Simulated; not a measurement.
A set of 12 reactions (isomerisation), with CCSD(T)/CBS values in kJ/mol:

| reaction | ΔE |
| --- | --- |
| `FC[SiH]1C[SiH2]1` → `FC1([SiH3])C[SiH2]1` | 7.6 |
| `F[CH]1[O][Al]1[SiH3]` → `[F][Al]1[CH2]O[SiH2]1` | -282.9 |
| `OC(F)([SiH3])Cl` → `CO[SiH](F)Cl` | -470.0 |
| `C[C@@H]1CCC[C@H]1C` → `CC/C=C(\C)CC` | 63.0 |
| `C[C@@H]1CCC[C@H]1C` → `C[C@@H]1CC[C@H](C)C1` | 1.6 |
| `[SiH3]C(S)=[Se]` → `S=C[SiH2][SeH]` | -61.3 |
| `C/C(F)=N/[SiH3]` → `FC1NC[SiH2]1` | 132.0 |
| `CC(O)[SiH2]O` → `OCOC[SiH3]` | 193.2 |
| `C[SiH2]CCF` → `CC[SiH](C)F` | -223.9 |
| `C[C@@H]1CCC[C@H]1C` → `C[C@@H]1CCC[C@@H]1C` | 5.7 |
| `[NH2][GeH]1[CH2][SiH2]1` → `[GeH3][SiH]1CN1` | 33.3 |
| `FC[SiH]1C[SiH2]1` → `FC1C[SiH2][SiH2]1` | -69.6 |

Program: an electronic-structure code. Geometries: PBE0-D4/def2-TZVP. ΔE: electronic, gas phase. CCSD(T)/CBS is the MP2 limit (def2-TZVPP, def2-QZVPP) plus CCSD(T) − MP2 in def2-TZVPP, frozen cores. Double bonds are as drawn, so ΔE can hold a change between cis and trans. Functionals use def2-TZVPP. B3LYP here is the variant with VWN-RPA as its local correlation; programs differ in this. For Ge, Se outer-core shells are correlated without core-valence functions, which leaves a few kJ/mol of doubt a bond. Scalar relativity is left out up to krypton. One conformer a species, not always the lowest. Close contacts that the SMILES don't draw, and that count in the energies: H···Si 1.63 Å in `FC[SiH]1C[SiH2]1`; Si···N 2.29 Å in `FC1NC[SiH2]1`.

Problem. Give the mean, mean absolute and largest difference (level minus CCSD(T)/CBS, kJ/mol) for: PBE-D4, r2SCAN-D4, PBE0-D4, B3LYP-D4, ωB97M-V, B2PLYP, MP2/def2-TZVPP, SCS-MP2/def2-TZVPP, CCSD/def2-TZVPP, CCSD(T)/def2-TZVPP, HF/def2-QZVPP, MP2/def2-QZVPP, SCS-MP2/def2-QZVPP, HF/CBS(def2). (Estimate.)

Solution. The program gave:
```tsv
level	mean	mean absolute	largest
PBE-D4	7.5	15.1	46.8
r2SCAN-D4	3.6	6.8	17.7
PBE0-D4	3.5	9.1	25.8
B3LYP-D4	1.5	8.2	-17.1
ωB97M-V	1.7	5.4	12.9
B2PLYP	0.3	5.2	13.8
MP2/def2-TZVPP	-0.2	5.0	-10.1
SCS-MP2/def2-TZVPP	-1.2	3.7	11.3
CCSD/def2-TZVPP	-0.7	2.9	-8.0
CCSD(T)/def2-TZVPP	1.3	3.1	-6.9
HF/def2-QZVPP	-8.3	15.7	38.5
MP2/def2-QZVPP	-1.2	6.3	-15.2
SCS-MP2/def2-QZVPP	-2.4	4.8	-12.8
HF/CBS(def2)	-8.4	15.8	38.5
```

The largest T1 diagnostic in the set is 0.018, for `F[CH]1[O][Al]1[SiH3]` (customary mark 0.02).

CCSD(T)/CBS is a level of theory with its own doubt, and the functionals carry their triple-zeta basis error, so these figures describe this set and don't rank the functionals.

Wall times of runs on species here (8 to 21 atoms): PBE-D4/def2-TZVPP single point (21 runs), 1.1 to 7 s each on 2 to 4 threads, plus one NVIDIA H100 GPU for 4 of the runs; r2SCAN-D4/def2-TZVPP single point (21 runs), 1.9 to 6.5 s each on 2 to 4 threads, plus one NVIDIA H100 GPU for 4 of the runs; MP2/def2-QZVPP single point (21 runs), 8.5 to 45 s each on 2 to 4 threads, plus one NVIDIA H100 GPU for 4 of the runs; PBE0-D4/def2-TZVP vibrational analysis (12 runs), 58 s to 3.2 min each on 4 threads. They ran on various AMD EPYC, Arm Neoverse and Intel Xeon processors (where recorded). Some hosts and some GPUs were shared with other jobs. The program was a development build.
